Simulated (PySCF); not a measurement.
Constitutional and geometric isomers with formula C3H4O. Isolated molecules, 0 K electronic values unless said otherwise. One relaxed conformer stands for each flexible species; it need not be the lowest. Strings in code marks are SMILES.

Method: M06-2X/def2-TZVP (PySCF 2.14.0). All candidates: neutral, multiplicity 1. Excitations are Tamm–Dancoff values on a coarser integration grid. The basis has no diffuse functions, so Rydberg states are missing or too high.

| Property | Result |
|---|---|
| S1 excitation (TDA) | 5.98 eV |
| HOMO–LUMO gap | 9.86 eV |
| HOMO | -8.90 eV |

Q: Which member has these values?
A) `CC#CO`
B) `OC1C=C1` (H–O–C–C torsion 97°)
C) `OC1=CC1` (H–O–C–C torsion 180°)
D) `O=C1CC1`

A: B, `OC1C=C1` (H–O–C–C torsion 97°). The others give `OC1=CC1` (H–O–C–C torsion 180°): 6.34 eV, 9.28 eV, -7.81 eV; `CC#CO`: 6.13 eV, 9.29 eV, -8.07 eV; `O=C1CC1`: 3.62 eV, 8.51 eV, -8.39 eV
